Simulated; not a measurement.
Question: Name a neutral molecule of C, Ga, N and H with LUMO energy (B3LYP/def2-TZVPP) between -1.20 and -0.90 eV and ideal-gas entropy at 298 K and 1 bar (rigid rotor, harmonic PBE0-D4/def2-TZVP) between 317 and 333 J/(mol·K) (PBE0-D4/def2-TZVP geometry).

Answer: `C[N](C)[GaH2]` (-1.09 eV, 324 J/(mol·K)). Other molecules can fit too; these were computed, each in one conformer that needn't be the lowest.

B3LYP here is the variant with VWN-RPA as its local correlation; programs differ in this.

Wall-clock time of a run on this molecule: PBE0-D4/def2-TZVP vibrational analysis, 2.8 min. It ran on 4 threads of Arm Neoverse V1. Shared host; development build.
